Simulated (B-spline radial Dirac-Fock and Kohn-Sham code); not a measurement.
**Radiative decay of the K hole in Bh⁷⁺**

System: Bh⁷⁺, 1s2 2s2 2p6 3s2 3p6 3d10 4s2 4p6 4d10 4f14 5s2 5p6 5d10 5f14 6s2 6p6 (predicted ground configuration).

Method: independent-particle rates on relativistic LDA orbitals of the hole state (multipoles up to L = 3, Coulomb Auger matrix elements, transition energies from Dirac-Fock). Computed with a radial atomic solver.

| line | multipole | energy (eV) | width (meV) | share (%) |
| --- | --- | --- | --- | --- |
| K-L1 | M1 | 135058.1 | 627 | 0.381 |
| K-L2 | E1 | 136103.2 | 51100 | 31.1 |
| K-L3 | E1 | 144385.9 | 75000 | 45.6 |
| K-M1 | M1 | 159828.6 | 203 | 0.123 |
| K-M2 | E1 | 160312.5 | 8690 | 5.28 |
| K-M3 | E1 | 162308.1 | 18000 | 10.9 |
| K-M4 | E2 | 163043.1 | 427 | 0.260 |
| K-M5 | E2 | 163400.0 | 438 | 0.266 |
| K-N1 | M1 | 166299.4 | 62.5 | 0.0380 |
| K-N2 | E1 | 166529.4 | 2250 | 1.36 |
| K-N3 | E1 | 167091.4 | 5020 | 3.05 |
| K-N4 | E2 | 167447.3 | 140 | 0.0850 |
| K-N5 | E2 | 167542.4 | 145 | 0.0880 |
| K-O2 | E1 | 168306.3 | 619 | 0.376 |
| K-O3 | E1 | 168458.1 | 1380 | 0.839 |
| K-O4 | E2 | 168605.9 | 35.6 | 0.0216 |
| K-O5 | E2 | 168628.3 | 36.5 | 0.0222 |
| K-P2 | E1 | 168775.1 | 129 | 0.0782 |
| K-P3 | E1 | 168806.8 | 274 | 0.166 |

The listed lines hold 100.0 % of the radiative rate. The radiative width is 165 eV in the length form and 169 eV in the velocity form; the two differ because the transition energies are not eigenvalue differences of the potential that gave the orbitals. Kα2/Kα1 is 0.682 and Kβ/Kα is 0.300.
